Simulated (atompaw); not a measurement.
Pseudopotential generation for Sc (Z = 21): PAW (atompaw), PBE, scalar-relativistic.

- Element: Sc (Z = 21)
- Generator: atompaw 4.2.0.5
- Type: PAW
- Functional: PBE
- Relativity: scalar-relativistic
- Frozen core: [Ne]
- Valence charge: 11
- Reference configuration: 3s2 3p6 3d0 4s0 4p0 (charge +3)
- Partial waves: 3s (bound): rc 1.45 bohr; 4s (bound, empty): rc 2.85 bohr; 3p (bound): rc 1.75 bohr; 4p (bound, empty): rc 1.80 bohr; 3d (bound, empty): rc 2.85 bohr; 3d channel at 6.5 Ry: rc 2.85 bohr
- Local potential: bessel scheme, radius 2.60 bohr
- Core correction: smooth core density matched at 1.90 bohr
- Augmentation charge: besselshape compensation charge, radius 2.30 bohr; PAW radius 2.85 bohr; waves and projectors: custom rrkj gramschmidtortho

All-electron outer shells of the reference configuration (PBE, scalar-relativistic, ld1.x):

```tsv
shell	level (eV)	outermost node (bohr)	outermost maximum (bohr)
2p	-421.41	–	0.23
3s	-86.43	0.42	0.92
3p	-64.60	0.39	0.96
3d	-32.30	–	1.01
4s	-24.93	1.27	2.50
4p	-19.72	1.38	2.80
```

Calculated quality:

```json
{
  "Cutoffs needed": "30 Ry and 45 Ry (the cutoffs (Ry, on a coarse ladder) from which the occupation-weighted sum of valence levels, in a spherical-Bessel basis at the reference potential, stays within 10 and 1 mRy of its value at 400 Ry)",
  "Ghost test": "no extra level below or beside the all-electron valence levels (s, p, d, f tested) (spherical-Bessel basis up to 400 Ry, 20 bohr box)",
  "Lowest eigenvalue of the overlap operator": "0.15 (p channel)",
  "Overlap eigenvalues printed by atompaw (projector basis)": "0.238, 0.253, 0.426, 3.73, 4.88, 11.4",
  "Share of each valence orbital outside the PAW sphere": "3s 0 %, 4s 41 %, 3p 0 %, 4p 56 %, 3d 3 %"
}
```

Generation and tests took about 1.5 s on one core of a shared server CPU.
